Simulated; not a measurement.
Redistribution: C2H2FI + CH3I → C2HFI2 + CH4

Species: C2H2FI `F/C=C/I`, singlet; CH3I (methyl iodide) `CI`, singlet; C2HFI2 `F/C(I)=C\I`, singlet; CH4 (methane) `C`, singlet. The partners trade H for I; both sit on C, so the bond types are kept.

Shapes, held fixed at every level: PBE0-D4/def2-TZVP. Programs: an electronic-structure code. The zero-point and thermal change to 298 K, harmonic and unscaled (PBE0-D4/def2-TZVP), is -2.7 kJ/mol.

| level | kind | ΔH(298 K) (kJ/mol) | less CCSD(T)/def2-TZVPP | core time (sum over the molecules) |
| --- | --- | --- | --- | --- |
| SPW92/def2-TZVPP | LDA | -17.8 | -13.0 | 8.9 s |
| B3LYP-D4/def2-TZVPP | global hybrid | -9.2 | -4.4 | 30 s |
| PBE0-D4/def2-TZVPP | global hybrid | -8.1 | -3.3 | 20 s |
| wB97M-V/def2-TZVPP | range-separated hybrid | -4.6 | +0.2 | 65 s |
| wB97X-V/def2-TZVPP | range-separated hybrid | -3.6 | +1.2 | 56 s |
| CCSD(T)/def2-SVP | coupled cluster or CI | -6.3 | -1.5 | 48 s |
| CCSD(T)/def2-TZVPP | coupled cluster or CI | -4.8 | 0.0 | 3.8 min |

The highest level, CCSD(T)/def2-TZVPP, gives ΔH(298 K) = -4.8 kJ/mol; the levels span -17.8 to -3.6. The column of differences is taken from that level and isn't an error. No measured value is set beside it here. For atoms past krypton def2 sets carry core potentials with scalar relativity. Outer-core shells of I are correlated in most correlated rows, in sets that cover them unevenly. Core time is wall time times threads, on shared x86 and Arm servers, and rough.

Cost: 32 timed runs behind this (inputs of 5 to 6 atoms) took 0.2 s to 4.4 min of wall time each (median 2.7 s), on 2 to 4 threads of Arm Neoverse V1 (where recorded), plus one NVIDIA H100 GPU for one of the runs. Some hosts and some GPUs were shared, and the program was a development build.
